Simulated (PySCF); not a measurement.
C4H2ClF, SMILES C#C/C(Cl)=C\F. Heavy atoms are numbered as in [CH:1]#[C:2]/[C:3]([Cl:4])=[CH:5]\[F:6]. Hydrogens are named by the atom that carries them.

Coordinates come from a ωB97X-D3(BJ)/def2-SVP optimisation. The structure was generated by enumeration; whether it is a known compound was not checked.

Method: r2SCAN/def2-TZVP run with PySCF.

ESP charges are fitted to the potential on shells at 1.4 to 2.0 van der Waals radii. Atomic charges (e), one atom of each kind:

| atom | Löwdin | meta-Löwdin | IAO | ESP fit |
|---|---|---|---|---|
| C1 (CH) | -0.05 | -0.17 | -0.20 | -0.54 |
| C2 | -0.11 | -0.04 | -0.03 | 0.30 |
| C3 | -0.48 | -0.04 | -0.08 | -0.23 |
| Cl4 | 0.42 | -0.02 | 0.00 | -0.03 |
| C5 (CH) | -0.27 | 0.17 | 0.16 | 0.14 |
| F6 | 0.21 | -0.23 | -0.24 | -0.12 |
| H on C1 | 0.14 | 0.19 | 0.22 | 0.35 |
| H on C5 | 0.13 | 0.14 | 0.17 | 0.13 |

Computed Mayer and Wiberg (Löwdin basis) orders of the bonds:
```csv
bond,Mayer,Wiberg
C1–C2,2.70,2.87
C2–C3,1.22,1.33
C3–Cl4,1.10,1.64
C3–C5,1.73,1.90
C5–F6,1.08,1.80
```
